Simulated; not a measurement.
Reactions of `O[SiH](F)N[SiH3]`.

Calculated with an electronic-structure code (gas phase, PBE0-D4/def2-TZVP geometries, no zero-point term in ΔE). CCSD(T)/CBS adds triple-zeta CCSD(T) − MP2 to the extrapolated MP2 energy (def2 sets, frozen cores). This one scheme is used for every species. Functionals use def2-TZVPP. B3LYP here is the variant with VWN-RPA as its local correlation; programs differ in this. Elements past krypton have def2 core potentials. For Ga, In, Mg outer-core shells are correlated without core-valence functions, which leaves a few kJ/mol of doubt a bond. Scalar relativity is left out up to krypton. Each species was taken in one conformer, which may not be the lowest.

```tsv
reaction	PBE0-D4 (eV)	ωB97M-V (eV)	B3LYP-D4 (eV)	r2SCAN-D4 (eV)	CCSD(T)/CBS(def2) (eV)
`O[SiH](F)N[SiH3]` + `N[Si](O)(F)F` → `O[SiH](F)N[Si](O)(F)F` + `N[SiH3]`	0.00	0.00	-0.01	-0.01	0.02
`O[SiH](F)N[SiH3]` + `[SiH3]CBS` → `F[SiH2]N[SiH3]` + `O[SiH2]CBS`	0.27	0.27	0.26	0.29	0.26
`O[SiH](F)N[SiH3]` + `[CH3][Mg][OH]` → `[CH3][Mg][O][SiH3]` + `N[SiH](O)F`	-0.70	-0.71	-0.72	-0.74	-0.75
`O[SiH](F)N[SiH3]` → `N[SiH](O)F` + `[SiH2]`	3.05	2.94	2.94	3.17	2.99
`O[SiH](F)N[SiH3]` + H₂ → `F[SiH2]N[SiH3]` + H₂O	0.94	1.02	1.01	1.07	0.99
`O[SiH](F)N[SiH3]` + `[NH2][GaH2]` → `[NH2][GaH][SiH3]` + `N[SiH](O)F`	0.21	0.37	0.32	0.28	0.32
`O[SiH](F)N[SiH3]` + `[OH][In]([F])[SH]` → `[F][In]([SH])[O][SiH3]` + `N[SiH](O)F`	-0.43	-0.47	-0.47	-0.46	-0.49
`O[SiH](F)N[SiH3]` + H₂ → `O[SiH2]N[SiH3]` + H–F	1.41	1.52	1.51	1.58	1.48
`O[SiH](F)N[SiH3]` + SiH₄ → `O[SiH]([SiH3])N[SiH3]` + H–F	1.60	1.85	1.79	1.80	1.77
`O[SiH](F)N[SiH3]` + CH₄ → `C[SiH](F)N[SiH3]` + H₂O	1.11	1.18	1.20	1.22	1.16
```

Largest T1 diagnostic: 0.016, for `[OH][In]([F])[SH]`.

Wall-clock times of runs on species here (2 to 14 atoms): B97M-V/def2-TZVPP single point (16 runs), 0.15 to 17 s each on 2 to 4 threads; PBE0-D4/def2-TZVP relaxation (23 runs), 0.15 s to 2.2 min each on 2 to 4 threads, plus one NVIDIA H100 GPU for 3 of the runs. They ran on various AMD EPYC and Arm Neoverse processors (where recorded). Some hosts and some GPUs were shared, so the times are rough. The program was a development build.
